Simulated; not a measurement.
Reaction (formal exchange of groups at the Se–Si bond): `C=C(F)[SiH2][SeH]` + `FC1O[SiH2]1` → `FC1([SeH])O[SiH2]1` + `C=C(F)[SiH3]`

Computed with an electronic-structure code on PBE0-D4/def2-TZVP structures; ΔE is electronic, products minus reactants. CCSD(T)/CBS adds triple-zeta CCSD(T) − MP2 to the extrapolated MP2 energy (def2 sets, frozen cores). DFT in def2-TZVPP. B3LYP here is the variant with VWN-RPA as its local correlation; programs differ in this. For Se outer-core shells are correlated without core-valence functions, which leaves a few kJ/mol of doubt a bond. Scalar relativity is left out up to krypton. One conformer a species, not always the lowest.

```json
{"level": "PBE-D4", "ΔE (kcal/mol)": "23.9"}
{"level": "B3LYP-D4", "ΔE (kcal/mol)": "24.1"}
{"level": "MP2/def2-TZVPP", "ΔE (kcal/mol)": "24.8"}
{"level": "SCS-MP2/def2-TZVPP", "ΔE (kcal/mol)": "24.3"}
{"level": "CCSD(T)/def2-TZVPP", "ΔE (kcal/mol)": "24.3"}
{"level": "HF/def2-QZVPP", "ΔE (kcal/mol)": "27.3"}
{"level": "HF/CBS(def2)", "ΔE (kcal/mol)": "27.3"}
{"level": "MP2/CBS(def2)", "ΔE (kcal/mol)": "25.8"}
```

What does CCSD(T)/CBS give? (Estimate.)

The program gave: +25.2 kcal/mol. The listed levels differ from it by -1.3, -1.1, -0.4, -0.9, -0.9, 2.1, 2.1, 0.6 kcal/mol.

Largest T1 diagnostic among the species: 0.015.

In def2-TZVPP, CCSD(T) changes the Hartree–Fock value by −2.9 kcal/mol (the triples alone add −0.7 kcal/mol) and MP2 changes it by −2.4 kcal/mol. From PBE to PBE0 (25 % exact exchange), in def2-TZVPP and without D4, ΔE moves by +1.6 kcal/mol.

CCSD(T)/CBS has its own doubt, a few kJ/mol and more with outer-core shells, so smaller differences from it don't rank the levels.

Wall-clock times of runs on species here (7 to 10 atoms): PBE-D4/def2-TZVPP single point (4 runs), 2.2 to 3 s each; B3LYP-D4/def2-TZVPP single point (4 runs), 3.1 to 6.5 s each; PBE0-D4/def2-TZVP relaxation (4 runs), 21 to 45 s each; CCSD(T)/def2-TZVPP single point (4 runs), 45 s to 4.4 min each. They ran on 2 to 4 threads of Arm Neoverse V1 or Arm Neoverse V2. The hosts were shared, so the times are rough. The program was a development build.
